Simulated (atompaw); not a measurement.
## Building the PAW (atompaw) potential for Co (Z = 27) (LDA (PW92), scalar-relativistic).

atompaw 4.2.0.5 input, output lines left out:

```
Co 27
LDA-PW scalarrelativistic loggrid 1500 logderivrange -10 5 376
4 4 3 0 0 0
4 0 1
4 1 0
3 2 7
0 0 0
c
c
v
v
c
v
v
v
2
1.35 1.15 1.30 1.25
n
n
y
2.05
n
modrrkj vanderbiltortho sinc
3 0.5 troulliermartins
0.90
0.35
0.90
1.35
1.35
1.35
```

All-electron outer shells of the reference configuration (LDA (PW92), scalar-relativistic, ld1.x):

```tsv
shell	level (eV)	outermost node (bohr)	outermost maximum (bohr)
2p	-778.22	–	0.17
3s	-110.77	0.31	0.67
3p	-74.43	0.28	0.68
3d	-17.29	–	0.66
4s	-13.07	0.96	2.18
4p	-7.67	1.04	2.73
```

Q: Does this generation succeed?

A: No. atompaw 4.2.0.5 stopped with "atompaw: The overlap operator has at least one negative eigenvalue!": the overlap operator built from these waves and projectors is not positive definite.

Cost: the atompaw run behind this lasted 2.2 s of wall time on one thread (processor not recorded).
